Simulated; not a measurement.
Gas-phase electronic energies from the program, PBE0-D4/def2-TZVP geometries. CCSD(T)/CBS is the MP2 limit (def2-TZVPP, def2-QZVPP) plus CCSD(T) − MP2 in def2-TZVPP, frozen cores. def2 core potentials past Kr. For In outer-core shells are correlated without core-valence functions, which leaves a few kJ/mol of doubt a bond. Scalar relativity is left out up to krypton. Each species was taken in one conformer, which may not be the lowest.

Reaction (redistribution): `C[CH2][InH][NH2]` + `Cl[CH2][ZnH]` → `[NH2][InH][Cl]` + `CC[CH2][ZnH]`

`C[CH2][InH][NH2]`:

Z-matrix (Å, degrees):
```
C
C 1 1.523
H 1 1.093 2 111.8
H 1 1.093 2 111.8 3 -119.9
H 1 1.095 2 111.7 3 120.0
In 2 2.157 1 113.4 3 60.0
H 2 1.094 1 111.0 3 -178.7
H 2 1.094 1 111.0 3 -61.3
N 6 2.017 2 112.8 1 -0.6
H 6 1.717 2 133.0 1 179.4
H 9 1.006 6 124.3 2 -0.1
H 9 1.006 6 124.7 2 179.9
```

`Cl[CH2][ZnH]`:

Cartesian coordinates in Å:
```
Cl 1.454 -1.179 -0.598
C 0.333 0.236 -0.560
Zn -0.839 -0.073 0.975
H 0.957 1.125 -0.484
H -0.175 0.256 -1.523
H -1.730 -0.366 2.191
```

`[NH2][InH][Cl]`:

Cartesian coordinates in Å:
```
N -0.255 -0.394 -1.059
In -0.099 0.402 0.763
Cl 1.545 -0.746 1.966
H -0.690 0.107 -1.818
H 0.495 -0.977 -1.395
H -0.996 1.608 1.542
```

`CC[CH2][ZnH]`:

Cartesian coordinates in Å:
```
C -0.146 0.571 1.313
C -0.760 0.501 -0.075
C -0.273 -0.699 -0.886
Zn 1.663 -0.801 -1.153
H 0.943 0.692 1.262
H -0.541 1.409 1.893
H -0.344 -0.346 1.876
H -1.852 0.467 0.026
H -0.542 1.431 -0.611
H -0.586 -1.627 -0.391
H -0.753 -0.712 -1.871
H 3.191 -0.888 -1.383
```

```csv
species,MP2/CBS(def2) energy (Eh)
`C[CH2][InH][NH2]`,-325.36888
`Cl[CH2][ZnH]`,-2277.97512
`[NH2][InH][Cl]`,-706.10512
`CC[CH2][ZnH]`,-1897.30422
```

Task: Work out ΔE.

Result: ΔE = (-706.10512) + (-1897.30422) − (-325.36888) − (-2277.97512) = -0.06534 Eh = -41.0 kcal/mol. CCSD(T)/CBS gives -40.4 kcal/mol.

Largest T1 diagnostic among the species: 0.014.

In def2-TZVPP, CCSD(T) changes the Hartree–Fock value by +5.2 kcal/mol (the triples alone add +0.6 kcal/mol) and MP2 by +4.6 kcal/mol. From PBE to PBE0 (25 % exact exchange), in def2-TZVPP and without D4, ΔE moves by −2.0 kcal/mol.

Wall times of runs on species here (6 to 12 atoms): PBE0-D4/def2-TZVPP single point (4 runs), 1.6 to 4.5 s each; MP2/def2-QZVPP single point (2 runs), 16 to 19 s each; PBE0-D4/def2-TZVP relaxation (4 runs), 13 to 38 s each; CCSD(T)/def2-TZVPP single point (2 runs), 56 to 81 s each; PBE0-D4/def2-TZVP vibrational analysis (3 runs), 59 s to 2.1 min each. They ran on 2 to 4 threads of various Arm Neoverse and Intel Xeon processors (where recorded). Some hosts were shared with other jobs. The program was a development build.
